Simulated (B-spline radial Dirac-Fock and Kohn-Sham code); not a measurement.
**Np: L3-M45M45 lines in intermediate coupling**

System: atomic neptunium, configuration [Rn] 5f3 6d2 7s2 (an excited configuration).

Level of theory: Dirac-Fock energy differences between relaxed states, corrected for Breit and QED terms; a radial B-spline solver. The two-hole levels come from diagonalising the Coulomb interaction among the jj configurations; intensities are independent-particle Coulomb rates. Kinetic energies are from the vacuum level. No correlation. Open outer shells are spectators and are not coupled to the holes.

```tsv
kinetic energy (eV)	J	leading jj holes (weight)	leading LS term (weight)	intensity (%)
9764.5	0	M4M4 (1.00)	³P0 (0.55)	0.5
9795.3	2	M4M4 (1.00)	³F2 (0.64)	2.7
9969.2	4	M4M5 (1.00)	¹G4 (0.84)	47.3
9970.4	1	M4M5 (1.00)	³P1 (1.00)	0.5
9976.2	2	M4M5 (1.00)	³P2 (0.51)	6.1
9988.8	3	M4M5 (1.00)	³F3 (1.00)	8.0
10134.3	0	M5M5 (1.00)	¹S0 (0.55)	1.5
10160.5	2	M5M5 (1.00)	¹D2 (0.49)	7.9
10171.6	4	M5M5 (1.00)	³F4 (0.84)	25.6
```

The strongest line, by its leading LS label ¹G4, lies at 9969.2 eV. The mean weight of the leading component is 1.00 in jj and 0.71 in LS coupling, so jj labels describe these levels better.

Values without a named source are computed, but for edge energies of neutral atoms, which are taken from tables.
